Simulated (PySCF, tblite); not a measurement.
Isomers of C6H10FPS, one GFN2-xTB conformer each. Single-point energies are computed at PBE0/pcSseg-1 (PySCF, gas phase, no added dispersion term), electronic only.

Question: Rank them by PBE0/pcSseg-1 energy, lowest first (kJ/mol).
A. `[CH3:1][C:2]1=[C:3]([F:4])[CH2:5][P@:6]([CH3:7])(=[S:8])[CH2:9]1` with C2–C3–C5–P6 -16°, C3–C5–P6–C7 -84°, C5–P6–C9–C2 -22°, C1–C2–C9–P6 -164°
B. `[CH3:1][CH2:2][P@@:3]1(=[S:4])[CH:5]=[C:6]([F:7])[CH2:8][CH2:9]1` with C1–C2–P3–S4 180°, C2–P3–C5–C6 105°, C5–C6–C8–C9 13°, C6–C8–C9–P3 -14°, C2–P3–C9–C8 -97°

Answer: A (0.0), B (20.6).

GFN2-xTB itself gives, in the same order: 0.0, 20.6. Both levels put the same isomer lowest.

Which frontier levels, dipoles and rotational constants go with these structures?

```tsv
SMILES	HOMO (eV, PBE0/pcSseg-1)	LUMO (eV)	dipole (D)	A, B, C (MHz)
CC1=C(F)C[P@](C)(=S)C1	-6.57	0.10	3.87	2142, 736.8, 679.1
CC[P@@]1(=S)C=C(F)CC1	-6.39	-0.50	4.77	1571, 898.0, 728.7
```

What happens when harmonic zero-point energies from GFN2-xTB frequencies are added?

```json
{"SMILES": "CC1=C(F)C[P@](C)(=S)C1", "ZPE (kJ/mol)": "379.4", "electronic (kJ/mol)": "0.0", "with ZPE (kJ/mol)": "0.0"}
{"SMILES": "CC[P@@]1(=S)C=C(F)CC1", "ZPE (kJ/mol)": "384.4", "electronic (kJ/mol)": "20.6", "with ZPE (kJ/mol)": "25.7"}
```

The zero-point energies span 5.0 kJ/mol. The order is unchanged.

As an exercise, what shares would exp(−E/RT) give at 2000 K from these electronic energies alone (no entropy, no degeneracies)?

RT = 16.629 kJ/mol: CC1=C(F)C[P@](C)(=S)C1 77.6 %, CC[P@@]1(=S)C=C(F)CC1 22.4 %.

Time and hardware: of two of the runs behind this (PBE0/pcSseg-1 NMR shielding; inputs of 19 atoms), the shorter took 36 s of wall time and the longer 1.9 min, on one thread (processor not recorded).
